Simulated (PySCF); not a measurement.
The numbers are results of B3LYP-D3(BJ)/def2-TZVP // BP86-D3(BJ)/def2-SVP (PySCF 2.14.0), not measurements. Isolated molecules, 0 K electronic values unless said otherwise. One relaxed conformer stands for a flexible species; it need not be the lowest. B3LYP has the VWN-RPA correlation part, as in Gaussian. 

Reference species: [Mo(F)5(CH3)] (neutral, multiplicity 1).

```json
{
 "charge on the central atom (Mulliken)": "1.76 e",
 "HOMO–LUMO gap": "4.27 eV",
 "LUMO": "-5.32 eV",
 "mean_distance_from_the_central_atom_to_its_bonded_neighbours": "1.905 Å"
}
```

Changed species: [Mo(F)4(CH3)2] (2 of 6 F replaced by CH3; the reference has 1 of 6 F replaced by CH3).

Problem. Predict the effect on the charge on the central atom (Mulliken), HOMO–LUMO gap, LUMO and mean distance from the central atom to its bonded neighbours.

Solution. the charge on the central atom (Mulliken) decreases by 0.20 e, to 1.56 e; the HOMO–LUMO gap falls by 0.14 eV, to 4.13 eV; the LUMO rises by 0.73 eV, to -4.59 eV; the mean distance from the central atom to its bonded neighbours rises by 0.058 Å, to 1.963 Å.
